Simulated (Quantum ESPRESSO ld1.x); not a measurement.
The numbers below are computed, except where a source is named.
Am+, 94 electrons, occupied as [Rn] 5f6.5 7s1.5 (fractional occupations, a model configuration). Level of theory: Dirac Kohn-Sham, PBEsol, spin-unpolarised, spherical densities, point nucleus; open shells fill j = l - 1/2 first (ld1.x of Quantum ESPRESSO 7.5). Some entries of the table are withheld. Estimate them.

orbital,occ.,eigenvalue (Ry),<1/r> (bohr^-1)
1s1/2,2,-9209.76,(1)
2s1/2,2,-1741.56,33.24
2p1/2,2,(2),33.09
2p3/2,4,(3),23.65
3s1/2,2,-444.483,(4)
3p1/2,2,-416.852,11.92
3p3/2,4,-340.051,9.414
3d3/2,4,-297.057,9.319
3d5/2,6,-281.773,8.833
4s1/2,2,-115.719,5.160
4p1/2,2,-103.178,5.042
4p3/2,4,-82.8222,4.182
4d3/2,4,-63.0872,4.006
4d5/2,6,-59.3875,3.835
4f5/2,6,-33.4027,3.581
4f7/2,8,-32.4119,3.516
5s1/2,2,-26.4518,2.313
5p1/2,2,-21.4681,2.198
5p3/2,4,-16.4531,1.874
5d3/2,4,-9.19861,(5)
5d5/2,6,-8.45296,(6)
6s1/2,2,-4.33021,0.9682
6p1/2,2,(7),0.8557
6p3/2,4,(8),0.7171
5f5/2,6,-0.83556,(9)
5f7/2,0.5,-0.74780,(10)
7s1/2,1.5,-0.71377,0.3473

Answer. 
(1) 1s1/2 <1/r> (bohr^-1): 130.6
(2) 2p1/2 eigenvalue (Ry): -1680.54
(3) 2p3/2 eigenvalue (Ry): -1350.04
(4) 3s1/2 <1/r> (bohr^-1): 12.03
(5) 5d3/2 <1/r> (bohr^-1): 1.653
(6) 5d5/2 <1/r> (bohr^-1): 1.587
(7) 6p1/2 eigenvalue (Ry): -2.87971
(8) 6p3/2 eigenvalue (Ry): -2.08110
(9) 5f5/2 <1/r> (bohr^-1): 1.043
(10) 5f7/2 <1/r> (bohr^-1): 1.011

Time and hardware: the run behind this took 1 s of wall time on one thread (processor not recorded).
